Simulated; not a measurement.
**Molecular dynamics of CuH3N, charge +1**

Input:

```yaml
crystal:
  periodic: [false, false, false]
  atoms:
    - { symbol: Cu, position_ang: [0.075634, -0.175114, -1.783707] }
    - { symbol: "N", position_ang: [-0.006381, 0.014777, 0.150545] }
    - { symbol: H, position_ang: [0.254835, -0.843968, 0.64431] }
    - { symbol: H, position_ang: [-0.943266, 0.259187, 0.485204] }
    - { symbol: H, position_ang: [0.619178, 0.745118, 0.503748] }
total_charge: 1
basis:
  gaussian: { orbitals: def2-SVP }
hamiltonian:
  xc: pbe0
md:
  timestep: 0.5
  n_steps: 300
  ensemble: nvt_nose_hoover
  temperature: 500.0
  initial_velocities: maxwell_boltzmann
  seed: 877498
```

Command:

```bash
$ dft run input.yaml --threads 1 --pin off --max-ram 2048MiB --backend cpu --events-out ev --progress --plain --runs-dir out
```

It starts from a relaxed structure.

Output, in part (step lines, the closing report, with atoms numbered from 0; the dipole of an ion depends on the origin):

```
md step     0: t =     0.00 fs  T =   500.0 K  F+E_penalty+E_count = -46157.67562297 eV  E_kin = 0.193890 eV  conserved = -46157.48173297 eV  (28 SCF iters)
md step     1: t =     0.50 fs  T =   478.8 K  F+E_penalty+E_count = -46157.66723685 eV  E_kin = 0.185659 eV  conserved = -46157.48157766 eV  (31 SCF iters)
md step     2: t =     1.00 fs  T =   423.1 K  F+E_penalty+E_count = -46157.64511009 eV  E_kin = 0.164056 eV  conserved = -46157.48105508 eV  (31 SCF iters)
md step     3: t =     1.50 fs  T =   353.6 K  F+E_penalty+E_count = -46157.61751606 eV  E_kin = 0.137130 eV  conserved = -46157.48038845 eV  (31 SCF iters)
md step     4: t =     2.00 fs  T =   296.3 K  F+E_penalty+E_count = -46157.59481613 eV  E_kin = 0.114905 eV  conserved = -46157.47991677 eV  (26 SCF iters)
md step     5: t =     2.50 fs  T =   269.3 K  F+E_penalty+E_count = -46157.58430136 eV  E_kin = 0.104422 eV  conserved = -46157.47988954 eV  (26 SCF iters)
md step     6: t =     3.00 fs  T =   273.8 K  F+E_penalty+E_count = -46157.58645353 eV  E_kin = 0.106185 eV  conserved = -46157.48028593 eV  (26 SCF iters)
md step     7: t =     3.50 fs  T =   295.0 K  F+E_penalty+E_count = -46157.59522309 eV  E_kin = 0.114407 eV  conserved = -46157.48084314 eV  (32 SCF iters)
[... lines left out ...]
md step   297: t =   148.50 fs  T =   511.9 K  F+E_penalty+E_count = -46157.53328190 eV  E_kin = 0.198491 eV  conserved = -46157.48056381 eV  (29 SCF iters)
md step   298: t =   149.00 fs  T =   570.3 K  F+E_penalty+E_count = -46157.55494598 eV  E_kin = 0.221140 eV  conserved = -46157.48080577 eV  (32 SCF iters)
md step   299: t =   149.50 fs  T =   591.5 K  F+E_penalty+E_count = -46157.56166194 eV  E_kin = 0.229381 eV  conserved = -46157.48058918 eV  (31 SCF iters)
md step   300: t =   150.00 fs  T =   581.3 K  F+E_penalty+E_count = -46157.55592956 eV  E_kin = 0.225421 eV  conserved = -46157.48012868 eV  (27 SCF iters)
Total energy: -46157.55595891 eV, -1696.2588947749 hartree
Atom 0 at     0.075998    -0.176348    -1.784822 Å, force     0.003376     0.110059     0.068452 eV/Å
Atom 1 at    -0.000654     0.025162     0.159820 Å, force    -0.133232     0.520565     0.010190 eV/Å
Atom 2 at     0.177895    -0.906282     0.558239 Å, force     0.744151     0.468563     0.270713 eV/Å
Atom 3 at    -0.962377     0.189901     0.485433 Å, force     0.155205     0.438250    -0.136826 eV/Å
Atom 4 at     0.612669     0.810185     0.531014 Å, force    -0.769500    -1.537437    -0.212529 eV/Å
Dipole moment:    -0.032245     0.007761     0.284306 e Å
```

The steps, from the saved trajectory:

```csv
time (fs),T (K),potential energy less start (eV),conserved less start (meV/atom)
0,500,0.000,0.00
5,274,0.088,0.12
10,292,0.081,0.07
15,124,0.147,0.22
20,312,0.075,0.21
25,245,0.104,0.35
30,270,0.096,0.34
35,72,0.174,0.40
40,169,0.138,0.37
45,172,0.139,0.34
50,416,0.046,0.21
55,281,0.103,0.22
60,285,0.103,0.11
65,207,0.137,0.15
70,383,0.070,0.04
75,439,0.055,0.12
80,457,0.055,0.11
85,231,0.148,0.18
90,222,0.156,0.29
95,248,0.151,0.31
100,400,0.100,0.41
105,364,0.125,0.42
110,209,0.192,0.41
115,203,0.201,0.44
120,312,0.164,0.31
125,557,0.081,0.29
130,552,0.094,0.17
135,439,0.148,0.14
140,334,0.195,0.19
145,568,0.113,0.06
150,581,0.120,0.32
```

All steps were run. The conserved energy stayed within 0.7 meV per atom of its start (net change 0.32 meV per atom), so the integration is sound. The mean temperature of the second half is 29 % below the set value. A run of 0.15 ps of so small a system gives no equilibrium averages.

The same pairs are bonded in the first frame and the last. Pairs count as bonded within 1.25 times the sum of covalent radii (0.12 Å more for H–H).

Last frame:

```xyz
5
Properties=species:S:1:pos:R:3
Cu 0.076 -0.176 -1.785
N -0.001 0.025 0.160
H 0.178 -0.906 0.558
H -0.962 0.190 0.485
H 0.613 0.810 0.531
```

The run took 8.1 min on 1 thread of Arm Neoverse V2 (shared host), peak memory 0.11 GiB.
